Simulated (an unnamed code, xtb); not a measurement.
# Relative energy of two structures of C2H7AlB

Structure I is a doublet given by its coordinates and structure II is `CB[CH2][AlH]`, a doublet. Both are isolated molecules in the gas phase, relaxed with BLYP-D3(BJ)/def2-SVP; the shapes shown needn't be the lowest conformers.

I (Å):

```json
{"atom": "C", "x (Å)": "-1.1674", "y (Å)": "1.1318", "z (Å)": "-0.2285"}
{"atom": "C", "x (Å)": "-1.2108", "y (Å)": "0.3017", "z (Å)": "-1.3938"}
{"atom": "Al", "x (Å)": "-0.0862", "y (Å)": "-0.6725", "z (Å)": "0.2509"}
{"atom": "B", "x (Å)": "-2.0356", "y (Å)": "0.9711", "z (Å)": "1.0296"}
{"atom": "H", "x (Å)": "-1.8932", "y (Å)": "1.7355", "z (Å)": "1.9592"}
{"atom": "H", "x (Å)": "-2.8604", "y (Å)": "0.0806", "z (Å)": "1.0873"}
{"atom": "H", "x (Å)": "-0.4094", "y (Å)": "1.9373", "z (Å)": "-0.2609"}
{"atom": "H", "x (Å)": "-0.6348", "y (Å)": "0.5487", "z (Å)": "-2.2997"}
{"atom": "H", "x (Å)": "-2.0233", "y (Å)": "-0.4361", "z (Å)": "-1.5124"}
{"atom": "H", "x (Å)": "-0.8202", "y (Å)": "-2.0071", "z (Å)": "0.6680"}
{"atom": "H", "x (Å)": "1.4604", "y (Å)": "-0.3453", "z (Å)": "0.3413"}
```

Close contacts (Å): C1–C2 1.43, C1–Al3 2.16, C1–B4 1.54, C2–Al3 2.22, C1–H7 1.11, C2–H8 1.10, C2–H9 1.10, Al3–H10 1.58, Al3–H11 1.58, B4–H5 1.21, B4–H6 1.22.

II (Å):

```xyz
11

C    -0.9186    1.1885    0.0849
C    -3.1848    0.3779    1.4146
Al    0.3693   -0.2482    0.6975
B    -1.8810    1.2622    1.2855
H    -1.3183    0.7879   -0.8724
H    -0.2648    2.0636   -0.1126
H    -1.5923    2.0014    2.2153
H    -4.0686    1.0568    1.4457
H    -3.2146   -0.1706    2.3818
H    -3.3510   -0.3464    0.5899
H     0.1684   -0.9931    2.1222
```

Task: Estimate which is lower in electronic energy at CCSD(T)/def2-SVP, and by roughly how much.

Result: The CCSD(T)/def2-SVP calculation puts structure II lower, by 54.4 kJ/mol.

Level by level:

```
               level              geometry  E(II) − E(I) (kJ/mol)  departure from the last row (kJ/mol)  job, with rough time for the two
            GFN2-xTB              GFN2-xTB                   +56.9                                +111.4                      optimisation
           HF/STO-3G              GFN2-xTB                   −45.3                                  +9.2              single point, 0.46 s
  r2SCAN-D4/def2-SVP              GFN2-xTB                   −65.1                                 −10.7                 single point, 5 s
BLYP-D3(BJ)/def2-SVP  BLYP-D3(BJ)/def2-SVP                   −46.6                                  +7.8                optimisation, 61 s
         HF/def2-SVP  BLYP-D3(BJ)/def2-SVP                   −75.0                                 −20.6           part of the CCSD(T) run
        MP2/def2-SVP  BLYP-D3(BJ)/def2-SVP                   −63.2                                  −8.8           part of the CCSD(T) run
    CCSD(T)/def2-SVP  BLYP-D3(BJ)/def2-SVP                   −54.4                                                      single point, 24 s
```

GFN2-xTB puts the two in the other order. The largest departure from CCSD(T)/def2-SVP is that of GFN2-xTB, 111.4 kJ/mol.

With harmonic frequencies from BLYP-D3(BJ)/def2-SVP (ideal gas, rigid rotor, one conformer each, 298.15 K, 1 atm): on the last row, ΔE + ΔZPE = −45.8, ΔH = −44.2, ΔG = −50.8 kJ/mol.

Open shells are spin-unrestricted. The correlated steps freeze 8 core orbitals. Run with the unnamed code, xtb 6.7.1; the last row on 2 threads of Intel(R) Xeon(R) Platinum 8488C (Sapphire Rapids) on a shared host.
